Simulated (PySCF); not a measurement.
Geometry:
```csv
atom,x (Å),y (Å),z (Å)
Al1,-0.800,-1.155,0.906
C2,-1.181,-2.152,-0.736
C3,-1.371,-1.813,2.665
N4,0.109,0.396,0.837
Al5,0.840,1.344,-0.506
C6,1.749,3.032,-0.096
C7,0.699,0.686,-2.347
H8,-2.194,-2.585,-0.707
H9,-1.095,-1.549,-1.652
H10,-0.485,-3.004,-0.840
H11,-2.052,-1.100,3.162
H12,-0.513,-1.947,3.345
H13,-1.898,-2.779,2.604
H14,0.248,0.826,1.752
H15,1.253,3.877,-0.606
H16,2.789,3.020,-0.468
H17,1.784,3.269,0.979
H18,-0.345,0.723,-2.704
H19,1.024,-0.363,-2.442
H20,1.301,1.288,-3.046
```

Calculated, not measured (PySCF): structure optimised with PBE0-D3(BJ)/def2-SVP, σ from GIAO-B3LYP/pcSseg-1 (pcSseg-2 on Al). Isolated molecule, one averaged value for each set of equivalent atoms, single conformer, no relativistic terms.

Scale: TMS for ¹³C and ¹H; [Al(H2O)6]3+ for ²⁷Al; NH3 for ¹⁵N (reference shieldings calculated alike).

```csv
atoms,nucleus,count,δ (ppm)
C2/C3/C6/C7,¹³C,4,-11.1
H14,¹H,1,2.19
Al1/Al5,²⁷Al,2,?
N4,¹⁵N,1,101.2
H8/H9/H10/H11/H12/H13/H15/H16/H17/H18/H19/H20,¹H,12,?
```

**Question.** Fill in the missing shifts.

**Answer.** 
- H8/H9/H10/H11/H12/H13/H15/H16/H17/H18/H19/H20: -0.45 ppm, hydrogen on a carbon bonded to Al
- Al1/Al5: 265.4 ppm, aluminium bonded to 2 C, N

Exchangeable OH/NH protons stand at their gas-phase positions; hydrogen bonding in a real sample shifts them, mostly to higher δ. Shifts are as computed, not scaled to solution data. Of 1309 compounds with measured shifts, 239 miss one by over three times the rms of a fit or turn the order of signals round; such compounds aren't used in these exercises. Experimental scales use liquid or dissolved standards, which lie at an offset from isolated NH3 (liquid NH3: subtract about 20 ppm).

Time and hardware: the B3LYP/pcSseg-1 Al:pcSseg-2 NMR shielding run behind this (20 atoms in its input) took 31 s (wall time) on one thread of AMD EPYC 7B13, with a peak memory of 1.4 GiB. The host was shared, so the time is rough.
